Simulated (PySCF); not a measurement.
**Mayer bond orders and bond lengths**

Species: (Me2In-mu-TeMe)2, C6H18In2Te2.
Cartesian coordinates in Å at the PBE0-D3(BJ)/def2-SVP level; atoms count from 1:
```xyz
28
C6H18In2Te2 angstrom
In     0.861   -1.341   -1.052
C      0.573   -3.480   -0.863
C      1.985   -0.122   -2.448
Te    -1.799   -0.128   -0.995
C     -1.419    1.347   -2.537
In    -0.582    1.380    1.192
C     -1.856    1.132    2.926
C      0.279    3.124    0.236
Te     1.636   -0.459    1.611
C      0.425   -1.942    2.628
H      1.532   -3.974   -0.651
H      0.158   -3.891   -1.795
H     -0.126   -3.697   -0.043
H      1.546   -0.185   -3.455
H      1.985    0.929   -2.127
H      3.026   -0.474   -2.496
H     -0.426    1.787   -2.397
H     -2.192    2.122   -2.465
H     -1.479    0.847   -3.511
H     -2.799    1.681    2.784
H     -1.354    1.516    3.826
H     -2.091    0.069    3.078
H     -0.510    3.742   -0.218
H      0.817    3.731    0.979
H      0.988    2.822   -0.549
H      0.273   -1.612    3.662
H      0.963   -2.898    2.609
H     -0.543   -2.047    2.122
```

Bond orders from the PBE0/pcSseg-1 (def2-TZVP on In, def2-TZVP on Te) density (PySCF). Geometry: PBE0-D3(BJ)/def2-SVP, one conformer, isolated molecule. Atoms past krypton carry effective core potentials; spin–orbit coupling is left out.

Question: Set the Mayer orders of the bonds between heavy atoms beside their lengths.

Answer: 
```
   bond  length (Å)  Mayer order
 In1–C2       2.166        0.996
 In1–C3       2.167        0.990
In1–Te4       2.924        0.584
In1–Te9       2.911        0.589
 Te4–C5       2.167        1.071
Te4–In6       2.922        0.587
 In6–C7       2.166        0.995
 In6–C8       2.167        0.990
In6–Te9       2.912        0.587
Te9–C10       2.168        1.068
```

Question: And the bonds to hydrogen?

Answer: C–H: 0.92 to 0.94 (18 bonds).

Question: Sum the orders of all bonds at each heavy atom with more than one neighbour.

Answer: In1 3.159, C2 3.772, C3 3.769, Te4 2.242, C5 3.888, In6 3.159, C7 3.771, C8 3.768, Te9 2.244, C10 3.882. Orders between atoms that aren't bonded are not in these sums.

The Mayer order sums products of elements of PS (density times overlap matrix) between the two atoms' basis functions, so it depends on the basis set.

Timing: a run of the PySCF calculation behind this (28 atoms in its input) took 4.8 min of wall time on 2 threads of Intel Xeon Platinum 8259CL, with a peak memory of 3.3 GiB. The host was shared with other jobs.
